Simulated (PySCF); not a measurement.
**Substituent effects on chemical shifts**

Parent skeleton `[CH3:1][O:2][SiH2:3][O:4][CH3:5]`; one hydrogen on atom 1 is replaced by X. Hydrogens on one atom are averaged.

Theoretical values (PySCF 2.14): NMR shieldings at PBE0/pcSseg-1/GIAO, structure optimised with GFN2-xTB. In vacuum, one averaged value for each set of equivalent atoms, single conformer, no relativistic terms.

Scale: 13C and 29Si and 1H vs TMS; H2O for 17O (reference shieldings calculated alike).

Parent (X = H): C1 51.6, O2 17.6, Si3 -34.4, O4 17.6, C5 51.6, H(C1) 3.85, H(Si3) 4.73, H(C5) 3.85 ppm. Effects are Δδ = δ(X) − δ(H), positive for deshielding.

(1) Give Δδ (ppm) for X = CHO, CHCl2, CH2CN, OSiH3, CH2OH, cPr.

(2) Which position responds most, and to which substituents?

Answers

(1) 
| X | SMILES | C1 | O2 | Si3 | O4 | C5 | H(C1) | H(Si3) | H(C5) |
| --- | --- | --- | --- | --- | --- | --- | --- | --- | --- |
| CHO | CO[SiH2]OCC=O | +19.0 | +15.2 | +1.5 | -3.9 | -0.4 | +0.51 | +0.17 | +0.03 |
| CHCl2 | CO[SiH2]OCC(Cl)Cl | +22.3 | +30.8 | +1.7 | -9.2 | -0.4 | +0.48 | +0.24 | +0.02 |
| CH2CN | CO[SiH2]OCCC#N | +11.6 | +34.7 | -0.2 | -2.3 | -0.6 | +0.32 | +0.07 | +0.03 |
| OSiH3 | CO[SiH2]OCO[SiH3] | +32.6 | +52.0 | +4.6 | -11.0 | -1.2 | +1.51 | +0.20 | +0.01 |
| CH2OH | CO[SiH2]OCCO | +13.5 | +10.3 | +7.8 | -10.7 | -1.5 | -0.05 | +0.14 | -0.03 |
| cPr | CO[SiH2]OCC1CC1 | +18.2 | +20.1 | +2.4 | -12.5 | -1.6 | -0.16 | +0.19 | -0.03 |

(2) O2: from +10.3 ppm with CH2OH to +52.0 ppm with OSiH3.

Unscaled 17O shifts of doubly bonded oxygen tend to come out too high, by tens of ppm or more. Experimental scales use liquid or dissolved standards, which lie at an offset from isolated H2O (liquid H2O: subtract about 36 ppm).

Run times: 7 timed runs behind this (PBE0/pcSseg-1 NMR shielding; inputs of 13 to 20 atoms) took 10 to 68 s of wall time each (median 47 s), on one thread of various AMD EPYC, Arm Neoverse and Intel Xeon processors (where recorded). Some hosts were shared with other jobs, which can slow a run.
